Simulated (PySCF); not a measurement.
Species: In(SeMe2)H3, C₂H₉InSe.
SMILES: `[H][In]([H])([H])<-[Se](C)C`

The calculation used TDDFT CAM-B3LYP/def2-SVPD, vertical, gas phase, core orbitals frozen in the response, def2 core potentials past Kr (PySCF 2.14.0, density-fitted response routines). Geometry: PBE0-D3(BJ)/def2-SVP; no solvent, vibrations or thermal averaging. Spin–orbit coupling is left out.

Orbital energies (eV): HOMO-3 -10.87, HOMO-2 -8.84, HOMO-1 -8.79, HOMO -8.64, LUMO 0.39, LUMO+1 0.45, LUMO+2 0.75.

Task: Among the lowest singlets, which states do these configurations lead, and at what energies: HOMO-2→LUMO+1, HOMO-1→LUMO+1, HOMO-1→LUMO, HOMO→LUMO, HOMO→LUMO+1, HOMO-2→LUMO?

Result: 

| state | leading configuration | weight | Δε (eV) | E (eV) | E − Δε (eV) | f | other configurations |
| --- | --- | --- | --- | --- | --- | --- | --- |
| S1 | HOMO→LUMO+1 | 0.85 | 9.10 | 5.49 | -3.60 | 0.0016 | – |
| S2 | HOMO-1→LUMO | 0.78 | 9.18 | 6.06 | -3.12 | 0.0004 | – |
| S3 | HOMO-2→LUMO | 0.78 | 9.23 | 6.13 | -3.10 | 0.0003 | H-2→L+2 (9%) |
| S4 | HOMO→LUMO | 0.81 | 9.04 | 6.30 | -2.74 | 0.216 | – |
| S6 | HOMO-1→LUMO+1 | 0.85 | 9.24 | 6.80 | -2.44 | 0.0009 | – |
| S7 | HOMO-2→LUMO+1 | 0.72 | 9.29 | 6.89 | -2.40 | 0.047 | H-1→L+2 (15%) |

E − Δε runs from -3.60 to -2.40 eV.  Δε is the difference of the two orbital energies.

H and L stand for HOMO and LUMO. The other states: S5 6.59 eV, f 0.029, H→L+3 (70%); S8 7.06 eV, f 0.128, H-1→L+2 (35%), H→L+2 (23%), H-1→L+4 (14%); S9 7.09 eV, f 0.147, H-2→L+3 (46%), H-2→L+2 (31%), H-2→L+4 (9%); S10 7.22 eV, f 0.335, H→L+2 (55%), H-1→L+3 (11%), H-1→L+2 (9%).

Task: Pair triplets and singlets of the same leading configuration (75% or more in both) and give the splittings.

Result: 

```
configuration  triplet  E(T) (eV)  singlet  E(S) (eV)  E(S) − E(T) (eV)
  HOMO→LUMO+1       T1       5.05       S1       5.49             +0.45
```

The 4 triplets are Tamm–Dancoff values, the singlets full response.

Summed over the main configurations (up to three a state, each over 8%) of all 10 singlets, the electron leaves HOMO with weight 3.14, HOMO-1 with weight 2.45 and HOMO-2 with weight 2.45.

All these states lie below the vertical ionisation energy of 9.39 eV (ΔSCF).

Time and hardware: the TDDFT CAM-B3LYP/def2-SVPD run behind this (13 atoms in its input) needed 2.6 min of wall time on one thread of Arm Neoverse V2, with a peak memory of 1.1 GiB. The host was shared with other jobs, which can slow a run.
